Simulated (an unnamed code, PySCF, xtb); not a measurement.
Reaction 5 R1 + R2 → 3 P1 + P2 + 2 P3, each structure at its B3LYP-D3(BJ)/def2-SVP stationary point, reached from a drawn start (curvature not checked).
P1: CH4 (SMILES C), charge 0, multiplicity 1.
R1, H2 (SMILES [H][H]) (charge 0, multiplicity 1):
```xyz
2

H      0.0000     0.0000     0.3804
H      0.0000     0.0000    -0.3804
```
P2, H2O (SMILES O) (charge 0, multiplicity 1):
```xyz
3

O      0.000     0.000     0.401
H      0.000     0.757    -0.200
H      0.000    -0.757    -0.200
```
P3, SiH4 (SMILES [SiH4]) (charge 0, multiplicity 1):
```xyz
5

Si     0.000     0.000     0.000
H      0.861     0.861     0.861
H     -0.861    -0.861     0.861
H     -0.861     0.861    -0.861
H      0.861    -0.861    -0.861
```
R2: C3H12OSi2 (SMILES C[Si](C)(C)O[SiH3]), charge 0, multiplicity 1.

```json
[
 {"level": "GFN1-xTB", "reaction energy (eV)": "-1.072", "minus MP2/CBS(cc-pV(T+d)Z, cc-pV(Q+d)Z) + ΔCCSD(T)/cc-pV(D+d)Z": "-1.939"},
 {"level": "GFN2-xTB", "reaction energy (eV)": "-1.439", "minus MP2/CBS(cc-pV(T+d)Z, cc-pV(Q+d)Z) + ΔCCSD(T)/cc-pV(D+d)Z": "-2.307"},
 {"level": "HF/cc-pV(D+d)Z", "reaction energy (eV)": "-0.416", "minus MP2/CBS(cc-pV(T+d)Z, cc-pV(Q+d)Z) + ΔCCSD(T)/cc-pV(D+d)Z": "-1.284"},
 {"level": "HF/cc-pV(T+d)Z", "reaction energy (eV)": "0.102", "minus MP2/CBS(cc-pV(T+d)Z, cc-pV(Q+d)Z) + ΔCCSD(T)/cc-pV(D+d)Z": "-0.766"},
 {"level": "HF/cc-pV(Q+d)Z", "reaction energy (eV)": "0.103", "minus MP2/CBS(cc-pV(T+d)Z, cc-pV(Q+d)Z) + ΔCCSD(T)/cc-pV(D+d)Z": "-0.765"},
 {"level": "SVWN5/def2-TZVPP", "reaction energy (eV)": "0.826", "minus MP2/CBS(cc-pV(T+d)Z, cc-pV(Q+d)Z) + ΔCCSD(T)/cc-pV(D+d)Z": "-0.042"},
 {"level": "PBE/def2-TZVPP", "reaction energy (eV)": "0.533", "minus MP2/CBS(cc-pV(T+d)Z, cc-pV(Q+d)Z) + ΔCCSD(T)/cc-pV(D+d)Z": "-0.335"},
 {"level": "PBE-D3(BJ)/def2-TZVPP", "reaction energy (eV)": "0.764", "minus MP2/CBS(cc-pV(T+d)Z, cc-pV(Q+d)Z) + ΔCCSD(T)/cc-pV(D+d)Z": "-0.104"},
 {"level": "PBE-D4/def2-TZVPP", "reaction energy (eV)": "0.808", "minus MP2/CBS(cc-pV(T+d)Z, cc-pV(Q+d)Z) + ΔCCSD(T)/cc-pV(D+d)Z": "-0.060"},
 {"level": "BLYP/def2-TZVPP", "reaction energy (eV)": "0.382", "minus MP2/CBS(cc-pV(T+d)Z, cc-pV(Q+d)Z) + ΔCCSD(T)/cc-pV(D+d)Z": "-0.486"},
 {"level": "BLYP-D3(BJ)/def2-TZVPP", "reaction energy (eV)": "0.874", "minus MP2/CBS(cc-pV(T+d)Z, cc-pV(Q+d)Z) + ΔCCSD(T)/cc-pV(D+d)Z": "0.007"},
 {"level": "BLYP-D4/def2-TZVPP", "reaction energy (eV)": "0.932", "minus MP2/CBS(cc-pV(T+d)Z, cc-pV(Q+d)Z) + ΔCCSD(T)/cc-pV(D+d)Z": "0.064"},
 {"level": "r2SCAN/def2-TZVPP", "reaction energy (eV)": "0.906", "minus MP2/CBS(cc-pV(T+d)Z, cc-pV(Q+d)Z) + ΔCCSD(T)/cc-pV(D+d)Z": "0.038"},
 {"level": "r2SCAN-D3(BJ)/def2-TZVPP", "reaction energy (eV)": "0.992", "minus MP2/CBS(cc-pV(T+d)Z, cc-pV(Q+d)Z) + ΔCCSD(T)/cc-pV(D+d)Z": "0.124"},
 {"level": "r2SCAN-D4/def2-TZVPP", "reaction energy (eV)": "0.987", "minus MP2/CBS(cc-pV(T+d)Z, cc-pV(Q+d)Z) + ΔCCSD(T)/cc-pV(D+d)Z": "0.119"},
 {"level": "B3LYP/def2-TZVPP", "reaction energy (eV)": "0.395", "minus MP2/CBS(cc-pV(T+d)Z, cc-pV(Q+d)Z) + ΔCCSD(T)/cc-pV(D+d)Z": "-0.472"},
 {"level": "B3LYP-D3(BJ)/def2-TZVPP", "reaction energy (eV)": "0.809", "minus MP2/CBS(cc-pV(T+d)Z, cc-pV(Q+d)Z) + ΔCCSD(T)/cc-pV(D+d)Z": "-0.059"},
 {"level": "B3LYP-D4/def2-TZVPP", "reaction energy (eV)": "0.829", "minus MP2/CBS(cc-pV(T+d)Z, cc-pV(Q+d)Z) + ΔCCSD(T)/cc-pV(D+d)Z": "-0.039"},
 {"level": "PBE0/def2-TZVPP", "reaction energy (eV)": "0.481", "minus MP2/CBS(cc-pV(T+d)Z, cc-pV(Q+d)Z) + ΔCCSD(T)/cc-pV(D+d)Z": "-0.387"},
 {"level": "PBE0-D3(BJ)/def2-TZVPP", "reaction energy (eV)": "0.707", "minus MP2/CBS(cc-pV(T+d)Z, cc-pV(Q+d)Z) + ΔCCSD(T)/cc-pV(D+d)Z": "-0.161"},
 {"level": "PBE0-D4/def2-TZVPP", "reaction energy (eV)": "0.726", "minus MP2/CBS(cc-pV(T+d)Z, cc-pV(Q+d)Z) + ΔCCSD(T)/cc-pV(D+d)Z": "-0.142"},
 {"level": "M06-2X/def2-TZVPP", "reaction energy (eV)": "1.154", "minus MP2/CBS(cc-pV(T+d)Z, cc-pV(Q+d)Z) + ΔCCSD(T)/cc-pV(D+d)Z": "0.286"},
 {"level": "wB97X-V/def2-TZVPP", "reaction energy (eV)": "0.787", "minus MP2/CBS(cc-pV(T+d)Z, cc-pV(Q+d)Z) + ΔCCSD(T)/cc-pV(D+d)Z": "-0.081"},
 {"level": "wB97M-V/def2-TZVPP", "reaction energy (eV)": "0.895", "minus MP2/CBS(cc-pV(T+d)Z, cc-pV(Q+d)Z) + ΔCCSD(T)/cc-pV(D+d)Z": "0.027"},
 {"level": "MP2/cc-pV(D+d)Z", "reaction energy (eV)": "0.561", "minus MP2/CBS(cc-pV(T+d)Z, cc-pV(Q+d)Z) + ΔCCSD(T)/cc-pV(D+d)Z": "-0.307"},
 {"level": "MP2/cc-pV(T+d)Z", "reaction energy (eV)": "1.139", "minus MP2/CBS(cc-pV(T+d)Z, cc-pV(Q+d)Z) + ΔCCSD(T)/cc-pV(D+d)Z": "0.271"},
 {"level": "MP2/cc-pV(Q+d)Z", "reaction energy (eV)": "1.180", "minus MP2/CBS(cc-pV(T+d)Z, cc-pV(Q+d)Z) + ΔCCSD(T)/cc-pV(D+d)Z": "0.312"},
 {"level": "MP2/CBS(cc-pV(T+d)Z, cc-pV(Q+d)Z)", "reaction energy (eV)": "1.209", "minus MP2/CBS(cc-pV(T+d)Z, cc-pV(Q+d)Z) + ΔCCSD(T)/cc-pV(D+d)Z": "0.341"},
 {"level": "SCS-MP2/cc-pV(D+d)Z", "reaction energy (eV)": "0.340", "minus MP2/CBS(cc-pV(T+d)Z, cc-pV(Q+d)Z) + ΔCCSD(T)/cc-pV(D+d)Z": "-0.528"},
 {"level": "SCS-MP2/cc-pV(T+d)Z", "reaction energy (eV)": "0.900", "minus MP2/CBS(cc-pV(T+d)Z, cc-pV(Q+d)Z) + ΔCCSD(T)/cc-pV(D+d)Z": "0.033"},
 {"level": "SCS-MP2/cc-pV(Q+d)Z", "reaction energy (eV)": "0.938", "minus MP2/CBS(cc-pV(T+d)Z, cc-pV(Q+d)Z) + ΔCCSD(T)/cc-pV(D+d)Z": "0.070"},
 {"level": "CCSD/cc-pV(D+d)Z", "reaction energy (eV)": "0.099", "minus MP2/CBS(cc-pV(T+d)Z, cc-pV(Q+d)Z) + ΔCCSD(T)/cc-pV(D+d)Z": "-0.769"},
 {"level": "CCSD(T)/cc-pV(D+d)Z", "reaction energy (eV)": "0.220", "minus MP2/CBS(cc-pV(T+d)Z, cc-pV(Q+d)Z) + ΔCCSD(T)/cc-pV(D+d)Z": "-0.647"},
 {"level": "MP2/CBS(cc-pV(T+d)Z, cc-pV(Q+d)Z) + ΔCCSD(T)/cc-pV(D+d)Z", "reaction energy (eV)": "0.868", "minus MP2/CBS(cc-pV(T+d)Z, cc-pV(Q+d)Z) + ΔCCSD(T)/cc-pV(D+d)Z": "0.000"}
]
```

 The comparison column counts from a level with limits of its own.

P less R. No zero-point or thermal terms. One arrangement of each flexible species, with no search for the lowest.

Correlated levels freeze the cores. CBS(a, b) extrapolates the correlation energy as X⁻³ and adds the Hartree–Fock energy of set b.

Programs: unnamed code (Gaussian orbitals); PySCF for M06-2X and the D3/D4 terms; xtb for the GFN methods. All values are computed, each at the level named.

The unnamed code is an electronic-structure program.
